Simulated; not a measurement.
Reactions of C$_{2}$H$_{5}$BSn (`[BH2][SnH2][C]#C`).

Gas-phase electronic energies from the program, PBE0-D4/def2-TZVP geometries. CCSD(T)/CBS is the MP2 limit (def2-TZVPP, def2-QZVPP) plus CCSD(T) − MP2 in def2-TZVPP, frozen cores. This one scheme is used for every species. Elements past krypton have def2 core potentials. For Ge, Na, Se, Sn outer-core shells are correlated without core-valence functions, which leaves a few kJ/mol of doubt a bond. Scalar relativity is left out up to krypton. One conformer a species, not always the lowest. Close contacts that the SMILES don't draw, and that count in the energies: Cl···B 2.10 Å in `[BH2][SnH2][CH2]Cl`.

Question: Order these by ΔE at CCSD(T)/CBS, lowest first. (An estimate is asked.)
A. `[BH2][SnH2][C]#C` + `BF` → `BB` + `C#[C][SnH2][F]`
B. `[BH2][SnH2][C]#C` + `FCC[SiH3]` → `[BH2][SnH2][SiH3]` + `C#CCCF`
C. `[BH2][SnH2][C]#C` + `OC[SiH2]CCl` → `[BH2][SnH2][CH2]Cl` + `C#C[SiH2]CO`
D. `[BH2][SnH2][C]#C` + `O[CH2][GeH3]` → `BO[CH2][GeH3]` + `C#[C][SnH3]`
E. `[BH2][SnH2][C]#C` + `[CH3][Na]` → `[BH2][SnH2][CH3]` + `C#[C][Na]`
F. `[BH2][SnH2][C]#C` + `O=C[SeH]` → `B[Se]C=O` + `C#[C][SnH3]`
G. `[BH2][SnH2][C]#C` + `CCl` → `[BH2][SnH2][CH2]Cl` + acetylene

Answer: D (-158.2 kJ/mol), F (-103.0 kJ/mol), E (-78.9 kJ/mol), C (-16.1 kJ/mol), B (+2.6 kJ/mol), G (+30.3 kJ/mol), A (+83.4 kJ/mol).

Largest T1 diagnostic: 0.016, for `B[Se]C=O`.

Wall times of runs on species here (4 to 12 atoms): PBE0-D4/def2-TZVPP single point (20 runs), 0.3 to 4.6 s each; PBE0-D4/def2-TZVP vibrational analysis (19 runs), 2.1 s to 3.3 min each. They ran on 2 to 4 threads of various AMD EPYC and Arm Neoverse processors (where recorded). Some hosts were shared with other jobs. The program was a development build.
